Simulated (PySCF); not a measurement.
Computed structure and properties of LrSF

System: LrSF (singlet); start: template (Cs). Method: PySCF 2.14.0, RKS PBE0, Lr Stuttgart RSC 1997 with ECP60, S def2-SVP, F def2-SVP; non-relativistic Hamiltonian with scalar-relativistic core potentials where named; density fitting; no spin-orbit coupling.

Input of the relaxation:

```python
mol = gto.M(atom='''
Lr    -0.10368     0.00000    -0.14847
S      2.02822     0.00000     0.80563
F     -1.98288     0.00000     0.69253''',
    basis={'Lr': 'Stuttgart RSC 1997', 'S': 'def2-SVP', 'F': 'def2-SVP'},
    ecp={'Lr': 'Stuttgart RSC 1997'},
    charge=0, spin=0)
mf = dft.RKS(mol, xc='PBE0')
mf.grids.atom_grid = (50, 194)  # f atoms: unpruned, at least (60, 302)
mf = mf.density_fit()  # fitting sets: Lr AutoAux, S def2-universal-JKFIT, F def2-universal-JKFIT
mf.conv_tol = 1e-08; mf.max_cycle = 55
mf.kernel(dm0)  # dm0: converged density of the start geometry
# quasi-Newton relaxation in Cartesian coordinates to a largest gradient under 0.00045 Eh/bohr, steps kept in the point group
```

Run from Python with OMP_NUM_THREADS=2; the lines above give its settings. Where DIIS fails, smearing, a level shift and second-order steps follow.
It took 28 s on 2 threads of Arm Neoverse V2, with other jobs on the host, from the converged density of the start.

Course of the relaxation:

```
step  energy above end (eV)  largest force component within the symmetry (eV/Å)
   0                 0.2068                                               0.950
   1                 0.0920                                               0.530
   2                 0.0076                                               0.431
   3                 0.0011                                               0.190
   4                 0.0000                                               0.015
   5                 0.0000                                               0.001
```

Relaxed geometry (Cs):

```xyz
3

Lr   -0.1267    0.0000   -0.3623
S     1.7987    0.0000    0.9036
F    -1.7303    0.0000    0.8084
```

```
   contact      Å
Lr1–S2 (S)  2.304
Lr1–F3 (F)  1.985
```

On the finer grid (75, 302):

* HOMO: -6.26 eV
* LUMO: -3.28 eV
* Dipole about the centre of mass: 7.57 D
* Set of Mulliken populations of Lr1 outside the core potential: s 4.56, p 12.33, d 11.29, f 14.12
* D3(BJ) dispersion energy (not in the energies): -0.054 eV

| atom | Mulliken (e) | Löwdin (e) | spin (e) |
| --- | --- | --- | --- |
| Lr1 | 0.70 | -0.05 | 0.00 |
| S2 | -0.32 | 0.21 | 0.00 |
| F3 | -0.37 | -0.16 | 0.00 |

On the grid (50, 194), as all that follows. Harmonic modes: a minimum; lowest 141 cm⁻¹ (negative: unstable), highest 583 cm⁻¹, zero-point energy 0.072 eV.

Rigid scan of S along the line from its metal:

```json
{"distance to S2 (Å)": "2.00", "energy (eV)": "1.358"}
{"distance to S2 (Å)": "2.10", "energy (eV)": "0.523"}
{"distance to S2 (Å)": "2.20", "energy (eV)": "0.113"}
{"distance to S2 (Å)": "2.30", "energy (eV)": "0.000"}
{"distance to S2 (Å)": "2.40", "energy (eV)": "0.087"}
{"distance to S2 (Å)": "2.50", "energy (eV)": "0.306"}
{"distance to S2 (Å)": "2.60", "energy (eV)": "0.606"}
{"distance to S2 (Å)": "2.75", "energy (eV)": "1.134"}
```

Taking off one F (charge -1, singlet; the rest: singlet) in vacuum, both parts rigid, costs 11.73 eV; the small basis without counterpoise inflates it. Most of it is the attraction of opposite charges; other ways to part are cheaper, and one spin state was tried for the rest.

Rigid scan of F along the line from its metal:

| distance to F3 (Å) | energy (eV) |
| --- | --- |
| 1.69 | 1.661 |
| 1.79 | 0.616 |
| 1.89 | 0.130 |
| 1.99 | 0.000 |
| 2.09 | 0.094 |
| 2.19 | 0.328 |
| 2.39 | 1.000 |
| 2.69 | 2.130 |
| 3.09 | 3.451 |
| 3.59 | 4.642 |

One start shape was tried, so this needn't be the lowest isomer.

No other spin state of this charge was computed.
